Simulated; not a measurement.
## Worked example: the barrier

An elementary step of C2H7BO2, singlet (C₂H₇BO₂ ([CH3][O][B]([CH3])[OH]) → C₂H₅BO ([CH3][B]1[CH2][O]1) + H₂O (still joined by a long B–O bond); bonds formed: B1–C4, O2–H5; bonds broken: C4–H5; bonds weakened to dative contacts: B1–O2). “Start” is the structure reached by relaxing down from the saddle towards the reactants; PBE0-D4/def2-TZVP structures. The saddle:

```
12
angstrom
B -0.0199 -0.1774 -0.2346
O 1.4814 0.1783 -0.6709
O -0.1656 -1.4475 0.3085
C 0.2156 -0.5163 1.3581
H 1.2179 0.2545 0.4847
C -1.0933 0.7077 -0.9450
H 1.9605 -0.6478 -0.8133
H 1.0942 -0.8711 1.9024
H -0.5961 -0.2351 2.0264
H -1.2082 0.3787 -1.9837
H -2.0681 0.6120 -0.4624
H -0.8183 1.7640 -0.9702
```

Program: an electronic-structure code. Basis: def2-TZVPP and def2-QZVPP. Cores are frozen in the correlated methods.

Energies in eV:

| quantity | saddle | start |
| --- | --- | --- |
| Hartree–Fock, triple zeta (X = 3) | -6919.14998 | -6923.72912 |
| Hartree–Fock, quadruple zeta (X = 4) | -6919.46962 | -6924.06357 |
| MP2 correlation, X = 3 | -26.21653 | -25.20315 |
| MP2 correlation, X = 4 | -28.04584 | -27.03992 |
| CCSD(T) correlation, X = 3 | -28.03048 | -27.12944 |

**Question.** Work out the barrier at the basis limit: extrapolate Hartree–Fock as E(X) = E∞ + A exp(−7.88 √X) and the MP2 correlation as E(X) = E∞ + B X^−2.97 (the exponents that Neese and Valeev fitted for def2-TZVPP and QZVPP), then add CCSD(T) − MP2 in triple zeta.

**Answer.** Each step is linear, so take the differences first (saddle − start): Hartree–Fock 4.57914 (X = 3) and 4.59395 (X = 4); MP2 correlation -1.01338 and -1.00592; CCSD(T) correlation -0.90104.
Two points give E∞ = E(4) + w [E(4) − E(3)], with w = 1/(exp(7.88 (2 − √3)) − 1) = 0.1377 for Hartree–Fock and w = 1/((4/3)^2.97 − 1) = 0.7407 for the correlation.
Hartree–Fock: 4.59395 + 0.1377 × 0.01481 = 4.5960 eV.
MP2 correlation: -1.00592 + 0.7407 × 0.00746 = -1.0004 eV.
CCSD(T) − MP2: -0.90104 − (-1.01338) = 0.1123 eV.
Sum: 4.5960 + (-1.0004) + 0.1123 = 3.7079 eV, or 85.51 kcal/mol. Plain CCSD(T) in triple zeta gives 3.6781 eV, so the larger basis shifts the result by 0.0298 eV.

T1 diagnostic: at most 0.012.

Labels in which every atom is bracketed show which atoms are joined, not bond orders.

For scale, one of the runs: CCSD(T)/def2-TZVPP, 253 basis functions, launched by `dft run in.yaml --threads 4 --pin off --events-out ev --progress --plain --max-ram 9574MiB`. Hardware: 4 CPU threads of an Arm Neoverse V2, shared host. Wall time 2.5 min; peak host memory 6 GiB.
